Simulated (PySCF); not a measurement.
Tm(NC)2 at several levels of theory

Computed with PySCF 2.14.0 (density fitting, no spin-orbit coupling) at the geometry relaxed with PBE0:

```xyz
5
Tm(NC)2 (singlet in the valence; each metal's 4f electrons, 13 of them, lie in its core potential, out of spins and levels)
Tm    0.0000    0.0000    0.5823
N     2.2883    0.0000    1.2996
C     2.6287    0.0000    0.1707
N    -2.2883    0.0000    1.2996
C    -2.6287    0.0000    0.1707
```

```json
{"level": "PBE0", "basis": "Tm lcecp-0-SVP with ECP59, N def2-SVP, C def2-SVP", "state": "singlet", "HOMO (eV)": "–", "gap (eV)": "–", "charge on Tm1 (e)": "0.90", "population of f-type functions on Tm1 (polarisation alone where 4f lies in the core)": "0.02", "dipole about the centre of mass (D)": "0.72", "largest force component (eV/Å)": "0.00"}
{"level": "BLYP", "basis": "the same", "state": "singlet", "HOMO (eV)": "–", "gap (eV)": "–", "charge on Tm1 (e)": "0.70", "population of f-type functions on Tm1 (polarisation alone where 4f lies in the core)": "0.02", "dipole about the centre of mass (D)": "0.51", "largest force component (eV/Å)": "1.28"}
{"level": "PBE0", "basis": "Tm lcecp-0-TZVP with ECP59, N def2-TZVP, C def2-TZVP", "state": "singlet", "HOMO (eV)": "–", "gap (eV)": "–", "charge on Tm1 (e)": "1.17", "population of f-type functions on Tm1 (polarisation alone where 4f lies in the core)": "0.02", "dipole about the centre of mass (D)": "0.73", "largest force component (eV/Å)": "0.75"}
```

In the lcecp rows the 4f levels are missing from HOMO and gap, and the state counts the valence alone.

Charges are Mulliken's, which hang on the basis. The relaxation used the grid (50, 194), these runs (75, 302) or, all-electron (x2c bases, spin-free X2C Hamiltonian), (99, 590).

Task: What does r2SCAN with Tm lcecp-0-SVP with ECP59, N def2-SVP, C def2-SVP give here?

Result: state singlet, charge on Tm1 (e) 0.91, population of f-type functions on Tm1 (polarisation alone where 4f lies in the core) 0.01, dipole about the centre of mass (D) 0.66, largest force component (eV/Å) 0.42. Time: 15 s on 2 threads of Intel(R) Xeon(R) Processor @ 2.50GHz (Skylake/Cascade Lake), with other jobs on the host, from an already converged density.

A frequency check found unstable modes (1, the lowest at -29 cm⁻¹), so the relaxed geometry is a saddle point, or these are noise. An lcecp potential fixes the number of 4f electrons, so in runs with it no electron can move into or out of that shell.
